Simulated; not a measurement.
Ideal-gas functions of `N#[C][Ge]([Cl])([C]#N)[C]#N` at 298.15 K and 1 bar, from a frequency run at PBE0-D4/def2-TZVP.

Molar mass 186.12 g/mol, point group C3v (symmetry number 3), electronic degeneracy 1, moments of inertia 446.923, 446.943, 461.022 u Å². Harmonic wavenumbers (cm⁻¹, unscaled): 81, 81, 94, 117, 117, 249, 311, 311, 377, 377, 380, 445, 502, 531, 531, 2346, 2346, 2349.

Use S(trans) = R[1.5 ln M + 2.5 ln T − 1.1517]; rotational temperatures θ = 24.2544 K / I; S(rot) = R[ln(√π/σ · √(T³/θAθBθC)) + 1.5]; for each mode x = 1.438777 ν̃/T, S = R[x/(eˣ − 1) − ln(1 − e⁻ˣ)] and H = RT x/(eˣ − 1); 1 cm⁻¹ = 0.0119627 kJ/mol; R = 8.31446 J/(mol·K).

Question: By hand: the entropy, in J/(mol·K).

Answer: Translation 174.0. Rotation: θ = 0.0543, 0.0543, 0.0526 K, giving 115.6. Vibration, mode by mode: 16.18, 16.18, 14.96, 13.18, 13.18, 7.27, 5.68, 5.68, 4.40, 4.40, 4.35, 3.39, 2.73, 2.45, 2.45, 0.00, 0.00, 0.00, in all 116.5. Electronic 0.0. Sum 406.1 J/(mol·K).

Question: By hand: H − E and G − E in kJ/mol, counted from the electronic energy.

Answer: Zero-point energy ½ × 11545 × 0.0119627 = 69.1; thermal vibration 18.1; translation, rotation and pV give 4 RT = 9.9. H − E = 97.1 kJ/mol, and G − E = 97.1 − 298.15 × 406.1/1000 = -24.0 kJ/mol.

Vibration gives 29 % of the entropy, 73.7 J/(mol·K) of it from the modes under 150 cm⁻¹: soft modes count most, and the harmonic formula is weakest for them.

Wall-clock times of runs on this molecule (8 atoms): PBE0-D4/def2-TZVP relaxation, 47 s; PBE0-D4/def2-TZVP vibrational analysis, 3.9 min. They ran on 4 threads of Arm Neoverse V2. The hosts were shared, and the program was a development build.
